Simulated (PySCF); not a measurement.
Species: C3H5BN2.
Atom-mapped SMILES: `[BH3-:1][N+:2]#[C:3][CH2:4][C:5]#[N:6]` (hydrogens: H7, H8, H9 on B1; H10, H11 on C4)

Computed with PySCF at PBE0/def2-SVPD, non-relativistic, on one gas-phase PBE0-D3(BJ)/def2-SVP geometry that isn't relaxed in the solvent. The solvent is an IEF-PCM continuum (van der Waals radii × 1.2), and excitations are vertical TDDFT with non-equilibrium linear response and a frozen core. Specific hydrogen bonds and non-electrostatic terms are outside this model.

Gas-phase singlets (H = HOMO, L = LUMO):

```json
{"state": "S1", "E (eV)": "5.261", "λ (nm)": "236", "f": "0.001", "leading configurations": "H→L 84%, H-1→L+1 10%"}
{"state": "S2", "E (eV)": "5.471", "λ (nm)": "227", "f": "0.012", "leading configurations": "H-1→L 58%, H→L+1 37%"}
{"state": "S3", "E (eV)": "5.538", "λ (nm)": "224", "f": "0.004", "leading configurations": "H-1→L+1 85%, H→L 10%"}
{"state": "S4", "E (eV)": "6.396", "λ (nm)": "194", "f": "0.447", "leading configurations": "H→L+1 50%, H-1→L 35%"}
{"state": "S5", "E (eV)": "6.636", "λ (nm)": "187", "f": "0.005", "leading configurations": "H→L+2 95%"}
```

Q: How does the list change in acetone (ε = 20.49)?

A: 
```json
{"state": "S1", "E (eV)": "5.929", "λ (nm)": "209", "f": "0.002", "leading configurations": "H→L 90%", "change by rank (eV)": "+0.668"}
{"state": "S2", "E (eV)": "6.166", "λ (nm)": "201", "f": "0.023", "leading configurations": "H-1→L 64%, H→L+1 33%", "change by rank (eV)": "+0.695"}
{"state": "S3", "E (eV)": "6.294", "λ (nm)": "197", "f": "0.007", "leading configurations": "H-1→L+1 92%", "change by rank (eV)": "+0.756"}
{"state": "S4", "E (eV)": "7.008", "λ (nm)": "177", "f": "0.721", "leading configurations": "H→L+1 61%, H-1→L 34%", "change by rank (eV)": "+0.612"}
{"state": "S5", "E (eV)": "7.501", "λ (nm)": "165", "f": "0.006", "leading configurations": "H-2→L 58%, H-2→L+4 17%", "change by rank (eV)": "+0.865"}
```

Q: How does the list change in dimethylsulfoxide (ε = 46.83)?

A: 
```
state  E (eV)  λ (nm)      f  leading configurations  change by rank (eV)
   S1   5.957     208  0.002                 H→L 91%               +0.696
   S2   6.193     200  0.026    H-1→L 64%, H→L+1 33%               +0.722
   S3   6.326     196  0.007             H-1→L+1 92%               +0.788
   S4   7.011     177  0.753    H→L+1 62%, H-1→L 34%               +0.615
   S5   7.506     165  0.005  H-2→L 60%, H-2→L+4 17%               +0.870
```

Q: How do the frontier levels move from gas to dimethylsulfoxide?

A: 
```tsv
orbital	gas (eV)	solvent (eV)	change (eV)	Löwdin shares, gas	Löwdin shares, solvent
LUMO+2	-0.54	0.20	+0.74	C4 24 %, C3 22 %, C5 18 %, H11 11 %	N6 40 %, C5 35 %, C4 12 %
LUMO+1	-1.23	-0.62	+0.61	N2 29 %, C3 28 %, C4 15 %, H10 7 %	C3 34 %, N2 32 %, C4 13 %, H10 5 %
LUMO	-1.50	-1.00	+0.50	N2 26 %, C3 25 %, C4 14 %, N6 10 %	C3 28 %, N2 28 %, C4 12 %, C5 10 %
HOMO	-8.12	-8.39	-0.27	B1 38 %, H8 23 %, H7 16 %, N2 10 %	B1 36 %, H8 21 %, H7 19 %, N2 12 %
HOMO-1	-8.12	-8.42	-0.30	B1 38 %, H9 25 %, H7 12 %, N2 10 %	B1 37 %, H9 26 %, N2 11 %, H7 10 %
HOMO-2	-10.79	-10.32	+0.47	N6 47 %, C5 37 %, C4 8 %	N6 47 %, C5 34 %, C4 8 %
HOMO-3	-10.93	-10.55	+0.38	N6 39 %, C5 31 %, B1 8 %, C4 4 %	N6 50 %, C5 39 %, C4 6 %
```

The HOMO–LUMO gap goes from 6.62 to 7.39 eV. Rows go by rank; for HOMO-1, HOMO and LUMO+2 the atom shares or the degeneracy differ between the runs, so the row needn't follow one orbital. Shares within a degenerate set are those of one arbitrary member.

Timing: 3 timed runs behind this (TDDFT PBE0/def2-SVPD; inputs of 11 atoms) took 36 s of wall time each, on one thread (processor not recorded).
